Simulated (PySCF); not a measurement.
Several orderings of computed values.

Each SMILES stands for a single optimised conformer of the isolated species, non-relativistic unless stated. Electronic properties by PySCF.

Dipoles, sizes and rotational constants follow the conformer. The torsions of the flexible species, by atom-mapped SMILES:
- `[CH3:1][C:2]#[C:3][C:4]#[C:5][CH2:6][CH2:7][SiH:8]([CH3:9])[CH3:10]`: C5–C6–C7–Si8 178°, C6–C7–Si8–C9 -176°
- `[CH3:1][O:2][C:3](=[O:4])[c:5]1[cH:6][p:7][cH:8][p:9][c:10]1[CH:11]=[O:12]`: C1–O2–C3–O4 9°, O2–C3–C5–C6 -93°, P9–C10–C11–O12 179°
- `[F:1][C:2]([F:3])=[C:4]([F:5])[C:6]([F:7])([F:8])[C:9]([F:10])([F:11])[F:12]`: C2–C4–C6–F7 124°, C4–C6–C9–F10 174°
- `[CH3:1][c:2]1[s:3][n:4][n:5][c:6]1[Si:7]([CH3:8])([CH3:9])[CH3:10]`: N5–C6–Si7–C8 -135°
- `[CH2:1]=[CH:2][P@@H+:3]([CH2:4][S:5][CH3:6])[CH:7]1[CH2:8][CH2:9]1`: C1–C2–P3–C4 117°, C2–P3–C4–S5 -170°, P3–C4–S5–C6 -176°, C2–P3–C7–C8 150°
- `[CH2:1]=[CH:2][O:3][Si@:4]([OH:5])([SiH3:6])[CH2:7][C:8]#[N:9]`: C1–C2–O3–Si4 -7°, C2–O3–Si4–O5 61°, O3–Si4–C7–C8 -87°, H–O5–Si4–O3 63°
- `[CH3:1][C:2]([CH3:3])([CH3:4])[c:5]1[s:6][n:7][n:8][c:9]1[SiH3:10]`: C1–C2–C5–S6 14°
- `[OH:1][Si@H:2]([O:3][SiH3:4])[n:5]1[cH:6][cH:7][cH:8][cH:9]1`: O1–Si2–O3–Si4 -110°, O1–Si2–N5–C6 -28°, H–O1–Si2–O3 -48°
- `[CH3:1][CH2:2][O:3]/[CH:4]=[C:5](/[CH3:6])[CH2:7][CH3:8]`: C1–C2–O3–C4 -173°, C2–O3–C4–C5 -179°, C4–C5–C7–C8 98°
- `[CH2:1]=[CH:2][C:3](=[CH2:4])[C:5](=[CH2:6])[C:7]([F:8])([F:9])[F:10]`: C1–C2–C3–C4 162°, C2–C3–C5–C6 -45°, C3–C5–C7–F8 -36°

The conformers of `C[C@@H]1C=C(F)CC1` aren't listed.

**Question.** Rank by HOMO energy, highest first (PBE0/pcSseg-1 at GFN2-xTB geometries).
A. `COC(=O)c1cpcpc1C=O`
B. `C[Si](C)(c1c(snn1)C)C`
C. `C=CO[Si@](O)([SiH3])CC#N`
D. `C[C@@H]1C=C(F)CC1`
E. `CC#CC#CCC[SiH](C)C`
F. `FC(F)=C(F)C(F)(F)C(F)(F)F`
G. `C=C[P@@H+](CSC)C1CC1`

**Answer.** E (-6.66 eV), D (-6.89 eV), B (-7.12 eV), C (-7.34 eV), A (-7.83 eV), F (-8.44 eV), G (-10.37 eV).

**Question.** Rank by dipole moment, lowest first (PBE0/pcSseg-1 at GFN2-xTB geometries).
A. `c1(c(snn1)C(C)(C)C)[SiH3]`
B. `c1cccn1[Si@@H](O[SiH3])O`
C. `CN1C=CC=C1`
D. `FC(F)=C(F)C(F)(F)C(F)(F)F`

**Answer.** D (1.00 D), C (2.29 D), B (2.57 D), A (4.38 D).

**Question.** Give the two extremes of that set in atomic units.

**Answer.** `FC(F)=C(F)C(F)(F)C(F)(F)F`: 0.39 au; `CC(C)(C)c1snnc1[SiH3]`: 1.72 au.

**Question.** Rank by HOMO–LUMO gap, highest first (PBE0/pcSseg-1 at GFN2-xTB geometries).
A. `C(/C)(=C\OCC)CC`
B. `n1(cccc1)C`
C. `C=CC(=C)C(=C)C(F)(F)F`
D. `C=C[P@@H+](CSC)C1CC1`
E. `FC(F)=C(F)C(F)(F)C(F)(F)F`
F. `CC(C)(C)c1snnc1[SiH3]`
G. `COC(=O)C1=CP=CP=C1C=O`

**Answer.** E (7.68 eV), B (7.08 eV), A (6.95 eV), F (5.79 eV), C (5.60 eV), D (5.09 eV), G (4.60 eV).

**Question.** Rank by smallest rotational constant, lowest first (GFN2-xTB).
A. `CC#CC#CCC[SiH](C)C`
B. `COC(=O)C1=CP=CP=C1C=O`
C. `CCO/C=C(/C)CC`
D. `Cn1cccc1`
E. `CC1=C([Si](C)(C)C)N=NS1`

**Answer.** A (0.263 GHz), B (0.417 GHz), E (0.570 GHz), C (0.827 GHz), D (2.613 GHz).

Time and hardware: 12 timed runs behind this (PBE0/pcSseg-1 NMR shielding; inputs of 12 to 24 atoms) took 12 s to 3.7 min of wall time each (median 66 s), on one thread of various Arm Neoverse and Intel Xeon processors (where recorded). Some hosts were shared with other jobs, which can slow a run.
